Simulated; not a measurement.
Single points on RuCO tetrabenzoporphyrin (C37H20N4ORu).

```yaml
crystal:
  periodic: [false, false, false]
  atoms:
    - {symbol: C, position_ang: [0.695904, 6.685326, -0.120453]}
    - {symbol: C, position_ang: [-0.719122, 6.682977, -0.120613]}
    - {symbol: C, position_ang: [-1.437844, 5.481930, -0.097852]}
    - {symbol: C, position_ang: [-0.716530, 4.275281, -0.071493]}
    - {symbol: C, position_ang: [0.701309, 4.277632, -0.071443]}
    - {symbol: C, position_ang: [1.418611, 5.486674, -0.097605]}
    - {symbol: C, position_ang: [1.113050, 2.882461, -0.044006]}
    - {symbol: C, position_ang: [2.434996, 2.443465, -0.040099]}
    - {symbol: C, position_ang: [2.878358, 1.122979, -0.044692]}
    - {symbol: N, position_ang: [2.066962, 0.003285, -0.035639]}
    - {symbol: C, position_ang: [2.882055, -1.113709, -0.045596]}
    - {symbol: C, position_ang: [2.443039, -2.435649, -0.041612]}
    - {symbol: C, position_ang: [1.122558, -2.879032, -0.045292]}
    - {symbol: N, position_ang: [0.002860, -2.067664, -0.035761]}
    - {symbol: C, position_ang: [-1.114138, -2.882760, -0.044777]}
    - {symbol: C, position_ang: [-2.436074, -2.443719, -0.040108]}
    - {symbol: C, position_ang: [-2.879480, -1.123240, -0.043639]}
    - {symbol: N, position_ang: [-2.068086, -0.003555, -0.034653]}
    - {symbol: C, position_ang: [-2.883165, 1.113455, -0.043152]}
    - {symbol: C, position_ang: [-2.444122, 2.435385, -0.039265]}
    - {symbol: C, position_ang: [-1.123638, 2.878753, -0.043857]}
    - {symbol: N, position_ang: [-0.003946, 2.067360, -0.034731]}
    - {symbol: C, position_ang: [-4.278362, 0.701741, -0.069537]}
    - {symbol: C, position_ang: [-5.487416, 1.419076, -0.094108]}
    - {symbol: C, position_ang: [-6.686114, 0.696404, -0.115564]}
    - {symbol: C, position_ang: [-6.683791, -0.718622, -0.115938]}
    - {symbol: C, position_ang: [-5.482732, -1.437379, -0.094848]}
    - {symbol: C, position_ang: [-4.276032, -0.716105, -0.069882]}
    - {symbol: C, position_ang: [-0.702392, -4.277936, -0.072263]}
    - {symbol: C, position_ang: [-1.419659, -5.487010, -0.097932]}
    - {symbol: C, position_ang: [-0.696916, -6.685655, -0.120185]}
    - {symbol: C, position_ang: [0.718111, -6.683277, -0.120304]}
    - {symbol: C, position_ang: [1.436799, -5.482200, -0.098234]}
    - {symbol: C, position_ang: [0.715453, -4.275562, -0.072477]}
    - {symbol: C, position_ang: [4.277219, -0.701968, -0.073456]}
    - {symbol: C, position_ang: [5.486243, -1.419268, -0.100486]}
    - {symbol: C, position_ang: [6.684894, -0.696555, -0.123265]}
    - {symbol: C, position_ang: [6.682556, 0.718473, -0.122500]}
    - {symbol: C, position_ang: [5.481522, 1.437192, -0.098997]}
    - {symbol: C, position_ang: [4.274873, 0.715871, -0.072773]}
    - {symbol: H, position_ang: [1.233784, 7.645248, -0.138544]}
    - {symbol: H, position_ang: [-1.260180, 7.641107, -0.138876]}
    - {symbol: H, position_ang: [-2.538491, 5.490252, -0.099274]}
    - {symbol: H, position_ang: [2.519227, 5.498663, -0.098767]}
    - {symbol: H, position_ang: [3.210798, 3.221831, -0.047602]}
    - {symbol: H, position_ang: [3.221386, -3.211458, -0.049580]}
    - {symbol: H, position_ang: [-3.211868, -3.222076, -0.047455]}
    - {symbol: H, position_ang: [-3.222488, 3.211177, -0.046486]}
    - {symbol: H, position_ang: [-5.499369, 2.519690, -0.095002]}
    - {symbol: H, position_ang: [-7.646046, 1.234315, -0.132282]}
    - {symbol: H, position_ang: [-7.641957, -1.259659, -0.132957]}
    - {symbol: H, position_ang: [-5.491085, -2.538026, -0.096379]}
    - {symbol: H, position_ang: [-2.520273, -5.499030, -0.099131]}
    - {symbol: H, position_ang: [-1.234770, -7.645600, -0.137787]}
    - {symbol: H, position_ang: [1.259202, -7.641402, -0.137952]}
    - {symbol: H, position_ang: [2.537448, -5.490479, -0.099593]}
    - {symbol: H, position_ang: [5.498209, -2.519882, -0.102408]}
    - {symbol: H, position_ang: [7.644806, -1.234427, -0.142028]}
    - {symbol: H, position_ang: [7.640685, 1.259539, -0.140638]}
    - {symbol: H, position_ang: [5.489858, 2.537843, -0.099697]}
    - {symbol: Ru, position_ang: [-0.000540, -0.000208, 0.122485]}
    - {symbol: C, position_ang: [-0.000675, -0.001120, 1.897202]}
    - {symbol: O, position_ang: [-0.001073, -0.001954, 3.068640]}
basis:
  gaussian: {orbitals: def2-SVP, initial_orbitals: start.molden}
hamiltonian: {xc: pbe}
correlation: {method: rpa}
scf: {omitted_lower_state_checks: [starts]}
```

The file start.molden holds the orbitals of an earlier run on this structure, at another level or in another basis.

```sh
$ dft run in.yaml --threads 5 --pin off --events-out ev --progress --plain --max-ram 66560MiB --backend cuda --devices 0, --max-vram 37GiB
```

It prints (some lines left out):

```
Functional definition: PBE
7480 factors; integrals over basis functions are off by at most 1.6e-3 eV
mean field evaluation 1: about -49200.6412 eV, gradient 1.7e1 eV
mean field evaluation 2: about -49201.2738 eV, gradient 6.4e-1 eV
mean field evaluation 4: about -49201.2122 eV, gradient 4.5e-3 eV
mean field -49201.21216628 eV, -1808.1111973315 hartree, gradient 6.4e-6 eV, S^2 0.000000; 0 other end points of the search recorded, 0 dependent functions left out
42 core orbitals not correlated: weight in the atoms' cores, before any rotation towards them, 1.000 or more for the frozen orbitals, at most 0.000 for the correlated occupied ones
reference -48926.72333522 eV, -1798.0239188452 hartree; 105, 105 occupied and 572, 572 virtual orbitals, 7480 factors
Total energy: -49173.95319775 eV, -1807.1094487146 hartree
Checks for a lower state left out: starts
```

It took 28 s on 5 threads of AMD EPYC 7R13 on a shared host and a share (37 GiB) of an NVIDIA H100 80GB HBM3, peak host memory 5.9 GiB.

The first input with `correlation: {method: mp2}`, `output: {orbitals: {seedname: orbitals}}` and without the key `hamiltonian` (abridged; 44 s):

```
Functional definition: HF
mean field -48936.55762557 eV, -1798.3853223497 hartree, gradient 2.4e-6 eV, S^2 0.000000; unrestricted orbitals would lower it
mean field evaluation 16: about -48935.0248 eV, gradient 4.4e0 eV
unrestricted determinant -48938.01724402 eV, -1798.4389623384 hartree, S^2 3.7834
42 core orbitals not correlated: weight in the atoms' cores, before any rotation towards them, 1.000 or more for the frozen orbitals, at most 0.000 for the correlated occupied ones
second order -166.09418644 eV of doubles, -0.00000000 eV of singles
Total energy: -49102.65181202 eV, -1804.4891711189 hartree
Checks for a lower state left out: starts
```

The first input with `gaussian: {orbitals: def2-TZVP, fitting: {mean_field: def2-universal-jkfit}, initial_orbitals: start.molden}`, `hamiltonian: {xc: pbe0, dispersion: d4}`, `output: {orbitals: {seedname: orbitals}}` and without the key `correlation` (abridged; 18 s):

```
Functional definition: PBE0
mean field -49251.15576952 eV, -1809.9465908974 hartree, gradient 1.2e-5 eV, S^2 0.000000
Total energy: -49254.17079874 eV, -1810.0573911776 hartree
Checks for a lower state left out: starts
```

Geometry: PBE-D4/def2-SVP.

In the def2 sets Ru takes a core potential; there is no spin–orbit coupling. Correlated methods freeze 42 core orbitals; core or outer-core shells of Ru are correlated, in sets that lack core-valence functions. Single mean-field runs in def2-TZVP are fitted with def2-universal-jkfit. The restricted singlet is unstable towards broken spin symmetry in Hartree–Fock (as tested in another run); at RPA@PBE/def2-SVP, PBE0-D4/def2-TZVP this wasn't settled. At MP2/def2-SVP the restricted singlet (for correlated methods, its reference) is unstable: a solution with broken spin symmetry lies lower.
